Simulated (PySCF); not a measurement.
Frontier orbitals and the lowest excitations

Allyl acetate, C₅H₈O₂.
Atom-mapped SMILES: `[CH2:1]=[CH:2][CH2:3][O:4][C:5]([CH3:6])=[O:7]` (hydrogens: H8, H9 on C1; H10 on C2; H11, H12 on C3; H13, H14, H15 on C6)

Cartesian coordinates in Å at the GFN2-xTB level; atoms count from 1:
```xyz
15
C5H8O2 angstrom
C      2.6322    0.4814   -0.2224
C      1.6635   -0.2304   -0.7641
C      0.6937   -1.0568    0.0250
O     -0.6588   -0.7598   -0.3381
C     -1.2373    0.2846    0.2661
C     -2.6533    0.4633   -0.2177
O     -0.6977    0.9664    1.0953
H      2.7836    0.5106    0.8435
H      3.3145    1.0592   -0.8215
H      1.5051   -0.2452   -1.8341
H      0.8263   -0.8839    1.0975
H      0.8172   -2.1198   -0.2043
H     -3.3329    0.2375    0.6012
H     -2.8537   -0.1990   -1.0535
H     -2.8067    1.4999   -0.5063
```

The calculation used TDDFT PBE0/def2-SVPD, vertical, gas phase, core orbitals frozen in the response in PySCF 2.14.0, density-fitted response routines.

Kohn–Sham orbitals with the atoms that hold most of them (Löwdin shares over 4%, at most four atoms; ? is withheld):

```tsv
orbital	ε (eV)	atoms
HOMO-3	-10.03	O4 35%, C3 20%, H11 11%, O7 9%
HOMO-2	-8.85	O4 38%, O7 29%, C3 9%, C5 8%
HOMO-1	-8.21	?
HOMO	-7.77	O7 27%, C1 24%, C2 23%, O4 4%
LUMO	-0.07	?
LUMO+1	0.29	C5 37%, O7 28%, O4 15%, C6 9%
LUMO+2	0.83	C6 18%, C5 13%, C2 9%, O4 9%
```

Problem. Give the leading atoms of the HOMO-1.

Solution. O7 (bonded to C) 40%; C2 (bonded to 2 C and H) 15%; C1 (bonded to C and 2 H) 15%; O4 (bonded to 2 C) 8%. By element: oxygen 48%, carbon 30% or more.

Problem. Which atoms hold the LUMO, and with what shares?

Solution. C1 (bonded to C and 2 H) 35%; C2 (bonded to 2 C and H) 31%; C3 (bonded to C, O and 2 H) 7%; H9 (bonded to C) 6%. By element: carbon 73% or more, hydrogen 6% or more.

Problem. The HOMO–LUMO gap is 7.70 eV. Where does the response calculation put the lowest singlet, and from which orbitals?

Solution. S1 is at 5.94 eV (f = 0.0005), 1.76 eV below the gap, made of HOMO→LUMO+1 (56%), HOMO-1→LUMO+1 (42%). Its leading pair isn't HOMO and LUMO; the energies of that pair differ by 8.06 eV. 

Next come S2 at 6.83 eV (f 0.038), HOMO→LUMO (64%), HOMO-1→LUMO (34%); S3 at 7.22 eV (f 0.010), HOMO-1→LUMO+1 (55%), HOMO→LUMO+1 (41%); S4 at 7.36 eV (f 0.025), HOMO-2→LUMO (85%); S5 at 7.52 eV (f 0.087), HOMO→LUMO+2 (80%).

One conformer stands for the species.

The TDDFT PBE0/def2-SVPD run behind this (15 atoms in its input) took 24 s on one thread (processor not recorded).
